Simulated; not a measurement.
Program: an electronic-structure code. Geometries: PBE0-D4/def2-TZVP. ΔE: electronic, gas phase. CCSD(T)/CBS adds triple-zeta CCSD(T) − MP2 to the extrapolated MP2 energy (def2 sets, frozen cores). This one scheme is used for every species. DFT in def2-TZVPP. B3LYP here is the variant with VWN-RPA as its local correlation; programs differ in this. Each species was taken in one conformer, which may not be the lowest.

`O=COC[SiH2]S` + NH₃ → `N[SiH2]S` + `COC=O`  (ligand exchange at the Si–C bond)

```csv
level,ΔE (kJ/mol)
PBE,-67.0
PBE0,-71.8
B3LYP,-77.6
MP2/def2-TZVPP,-72.9
SCS-MP2/def2-TZVPP,-75.6
CCSD(T)/def2-TZVPP,-70.3
HF/CBS(def2),-91.7
CCSD/CBS(def2),-74.0
```

Q: What does CCSD(T)/CBS give? (Best estimate.)

A: the program gave: -70.7 kJ/mol. The listed levels differ from it by 3.7, -1.1, -6.9, -2.2, -4.9, 0.4, -21.0, -3.3 kJ/mol.

Largest T1 diagnostic among the species: 0.015.

In def2-TZVPP, CCSD(T) changes the Hartree–Fock value by +20.5 kJ/mol (the triples alone add +3.3 kJ/mol) and MP2 changes it by +17.9 kJ/mol. The D4 term adds +6.1 kJ/mol with B3LYP and +3.8 kJ/mol with PBE0; it sums over pairs of atoms, weighted by their polarisabilities, and B3LYP, whose exchange is more repulsive, gets the larger term.

CCSD(T)/CBS has its own doubt, a few kJ/mol and more with outer-core shells, so smaller differences from it don't rank the levels.

Wall times of runs on species here (4 to 12 atoms): PBE0-D4/def2-TZVPP single point (4 runs), 0.46 to 2.8 s each on 2 threads, plus one NVIDIA H100 GPU for one of the runs; PBE0-D4/def2-TZVP vibrational analysis (3 runs), 7.5 to 75 s each on 2 threads. They ran on AMD EPYC 7R13 or Arm Neoverse V1 (where recorded). Some hosts and some GPUs were shared, so the times are rough. The program was a development build.
